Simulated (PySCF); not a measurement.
Isomers of C3H13NSSi2, one GFN2-xTB conformer each. Single-point energies are computed at PBE0/pcSseg-1 (PySCF, gas phase, no added dispersion term), electronic only.

**Question.** Rank them by PBE0/pcSseg-1 energy, lowest first (kcal/mol).
A. `[CH3:1][CH2:2][CH2:3][S:4][SiH2:5][NH:6][SiH3:7]` with C1–C2–C3–S4 175°, C2–C3–S4–Si5 72°, C3–S4–Si5–N6 164°, S4–Si5–N6–Si7 170°
B. `[CH3:1][NH:2][SiH2:3][S:4][C@H:5]([CH3:6])[SiH3:7]` with C1–N2–Si3–S4 -178°, N2–Si3–S4–C5 -177°, Si3–S4–C5–C6 -95°
C. `[CH3:1][NH:2][SiH2:3][S:4][SiH:5]([CH3:6])[CH3:7]` with C1–N2–Si3–S4 -61°, N2–Si3–S4–Si5 -165°, Si3–S4–Si5–C6 71°
D. `[CH3:1][C@@H:2]([CH2:3][SiH3:4])[NH:5][SiH2:6][SH:7]` with C1–C2–C3–Si4 -67°, C1–C2–N5–Si6 89°, C2–N5–Si6–S7 178°, N5–Si6–S7–H -57°
E. `[CH3:1][CH:2]([CH3:3])[S:4][SiH2:5][NH:6][SiH3:7]` with C1–C2–S4–Si5 54°, C2–S4–Si5–N6 173°, S4–Si5–N6–Si7 -176°
F. `[CH3:1][CH2:2][NH:3][Si@H:4]([SiH3:5])[S:6][CH3:7]` with C1–C2–N3–Si4 133°, C2–N3–Si4–Si5 -56°, N3–Si4–S6–C7 176°

**Answer.** C (0.0), E (20.7), A (21.2), D (34.3), F (38.0), B (43.4).

Neighbours under 2.5 kcal/mol apart (CC(C)S[SiH2]N[SiH3] and CCCS[SiH2]N[SiH3]) can change places with a better method, another conformer or zero-point energy. GFN2-xTB itself gives, in the same order: 13.3, 0.0, 1.1, 15.3, 30.1, 25.6. GFN2-xTB puts CC(C)S[SiH2]N[SiH3] lowest instead; measured from each level's own lowest isomer, the values differ by up to 20.7 kcal/mol (CC(C)S[SiH2]N[SiH3]: 0.0 against 20.7).

**Question.** Which frontier levels, dipoles and rotational constants go with these structures?

**Answer.** 
| SMILES | HOMO (eV, PBE0/pcSseg-1) | LUMO (eV) | dipole (D) | A, B, C (MHz) |
| --- | --- | --- | --- | --- |
| CN[SiH2]S[SiH](C)C | -6.83 | 0.42 | 1.30 | 2843, 663.0, 656.2 |
| CC(C)S[SiH2]N[SiH3] | -6.78 | -0.19 | 1.11 | 3763, 569.6, 560.3 |
| CCCS[SiH2]N[SiH3] | -6.77 | -0.19 | 0.93 | 4306, 496.8, 460.9 |
| C[C@@H](C[SiH3])N[SiH2]S | -7.05 | 0.36 | 2.03 | 3912, 479.5, 457.3 |
| CCN[Si@H]([SiH3])SC | -6.60 | -0.42 | 1.02 | 1905, 844.5, 642.8 |
| CN[SiH2]S[C@H](C)[SiH3] | -6.65 | -0.10 | 1.62 | 3733, 582.5, 549.6 |

Cost: 6 timed runs behind this (PBE0/pcSseg-1 NMR shielding; inputs of 20 atoms) took 34 to 91 s of wall time each (median 63 s), on one thread of various Arm Neoverse and Intel Xeon processors. The hosts were shared, so the times are rough.
